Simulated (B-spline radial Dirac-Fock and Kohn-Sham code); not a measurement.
# Total conversion coefficients of Es against transition energy

Method: a Dirac-Hartree-Slater potential of the neutral atom with a Latter tail (no hole, which puts coefficients of high multipoles low close above an edge), finite nucleus with surface currents. Computed with a radial atomic solver. Subshells within 1 keV of threshold and pair formation are left out.

| energy (keV) | E2 | E3 | E5 | M1 | M3 | M5 |
| --- | --- | --- | --- | --- | --- | --- |
| 13.2 | 129000 | 4.50e+07 | 3.43e+12 | 976 | 3.91e+08 | 2.90e+13 |
| 13.9 | 99600 | 3.21e+07 | 2.10e+12 | 836 | 2.75e+08 | 1.73e+13 |
| 16.1 | 48100 | 1.24e+07 | 5.22e+11 | 539 | 1.02e+08 | 4.04e+12 |
| 18.2 | 26300 | 5.63e+06 | 1.65e+11 | 374 | 4.45e+07 | 1.21e+12 |
| 20 | 16500 | 3.08e+06 | 6.83e+10 | 283 | 2.36e+07 | 4.86e+11 |
| 20.4 | 15000 | 2.72e+06 | 5.68e+10 | 267 | 2.07e+07 | 4.01e+11 |
| 24.5 | 13300 | 1.40e+06 | 1.05e+10 | 156 | 1.64e+07 | 8.02e+10 |
| 34.2 | 4210 | 272000 | 5.26e+08 | 226 | 1.93e+06 | 4.15e+09 |
| 34.5 | 4040 | 259000 | 4.88e+08 | 220 | 1.83e+06 | 3.85e+09 |
| 45.5 | 1050 | 51800 | 4.65e+07 | 97.2 | 310000 | 3.58e+08 |
| 50 | 666 | 30100 | 2.15e+07 | 73.6 | 171000 | 1.62e+08 |
| 61.4 | 248 | 9270 | 4.19e+06 | 40.3 | 47900 | 2.94e+07 |
| 67.6 | 157 | 5370 | 1.99e+06 | 30.4 | 26600 | 1.34e+07 |
| 97.7 | 27.8 | 682 | 128000 | 10.4 | 3000 | 711000 |
| 100 | 24.9 | 600 | 108000 | 9.70 | 2620 | 593000 |
| 107 | 18.2 | 413 | 66700 | 7.97 | 1780 | 351000 |
| 162 | 2.95 | 44.5 | 3700 | 10.7 | 215 | 15700 |
| 179 | 1.96 | 26.5 | 1890 | 8.09 | 137 | 7660 |
| 200 | 1.26 | 15.1 | 905 | 5.91 | 84.1 | 3530 |
| 204 | 1.17 | 13.7 | 795 | 5.59 | 77.2 | 3080 |
| 311 | 0.265 | 1.88 | 55.8 | 1.72 | 13.9 | 205 |
| 340 | 0.202 | 1.29 | 32.9 | 1.34 | 9.93 | 122 |
| 464 | 0.0857 | 0.387 | 5.85 | 0.570 | 3.21 | 22.9 |
| 476 | 0.0804 | 0.354 | 5.12 | 0.532 | 2.94 | 20.2 |
| 500 | 0.0712 | 0.299 | 3.98 | 0.465 | 2.48 | 15.8 |
| 523 | 0.0640 | 0.257 | 3.18 | 0.412 | 2.12 | 12.7 |
| 924 | 0.0192 | 0.0520 | 0.281 | 0.0882 | 0.344 | 1.12 |
| 1000 | 0.0165 | 0.0431 | 0.212 | 0.0712 | 0.272 | 0.830 |
| 2000 | 0.00459 | 0.00976 | 0.0284 | 0.0107 | 0.0403 | 0.0851 |

Question: How fast do they fall between 924 and 2000 keV?

Answer: As powers of the energy: E2 E^-1.86, E3 E^-2.17, E5 E^-2.96, M1 E^-2.73, M3 E^-2.77, M5 E^-3.33. Within one type (E or M) the higher multipoles fall faster.
